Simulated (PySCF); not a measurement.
**Bonding in allyl acetate**

Allyl acetate, C₅H₈O₂.
Numbering: `[CH2:1]=[CH:2][CH2:3][O:4][C:5]([CH3:6])=[O:7]` (hydrogens: H8, H9 on C1; H10 on C2; H11, H12 on C3; H13, H14, H15 on C6)

Structure used (GFN2-xTB), in Å, numbered top down from 1:
```xyz
15
C5H8O2 angstrom
C      2.6322    0.4814   -0.2224
C      1.6635   -0.2304   -0.7641
C      0.6937   -1.0568    0.0250
O     -0.6588   -0.7598   -0.3381
C     -1.2373    0.2846    0.2661
C     -2.6533    0.4633   -0.2177
O     -0.6977    0.9664    1.0953
H      2.7836    0.5106    0.8435
H      3.3145    1.0592   -0.8215
H      1.5051   -0.2452   -1.8341
H      0.8263   -0.8839    1.0975
H      0.8172   -2.1198   -0.2043
H     -3.3329    0.2375    0.6012
H     -2.8537   -0.1990   -1.0535
H     -2.8067    1.4999   -0.5063
```

Bond orders from the PBE0/pcSseg-1 density (PySCF). One conformer (not necessarily the lowest) at the GFN2-xTB geometry, without solvent, vibrations or thermal averaging. GFN2-xTB frequencies show an imaginary mode (29i cm⁻¹), so this geometry is no minimum at that level.

Question: How far do the computed orders between heavy atoms stray from the drawn ones?

Answer: The largest departure is 0.163, at C3–O4 (drawn single, 0.837). Drawn single, order below 0.88: C3–O4 (0.837).

Question: Set the Mayer orders of the bonds beside their lengths.

Answer: 
```tsv
bond	drawn as	length (Å)	Mayer order
C1–C2	double	1.319	1.978
C2–C3	single	1.499	1.049
C3–O4	single	1.432	0.837
O4–C5	single	1.338	1.095
C5–C6	single	1.507	0.989
C5–O7	double	1.201	1.965
C1–H8	single	1.077	0.951
C1–H9	single	1.076	0.951
C2–H10	single	1.082	0.955
C3–H11	single	1.094	0.944
C3–H12	single	1.094	0.944
C6–H13	single	1.088	0.945
C6–H14	single	1.085	0.960
C6–H15	single	1.087	0.951
```

Bonds between the same two heavy elements. C–C: lowest C5–C6 (0.989, 1.507 Å), highest C1–C2 (1.978, 1.319 Å). C–O: lowest C3–O4 (0.837, 1.432 Å), highest C5–O7 (1.965, 1.201 Å).

Question: Sum the orders of all bonds at each heavy atom with more than one neighbour and set the sums beside the valence in the SMILES.

Answer: C1 3.880 (drawn 4), C2 3.982 (drawn 4), C3 3.774 (drawn 4), O4 1.932 (drawn 2), C5 4.049 (drawn 4), C6 3.845 (drawn 4). Orders between atoms that aren't bonded are not in these sums.

Mayer orders depend on the basis set.

The PBE0/pcSseg-1 NMR shielding run behind this (15 atoms in its input) needed 17 s on one thread (processor not recorded).
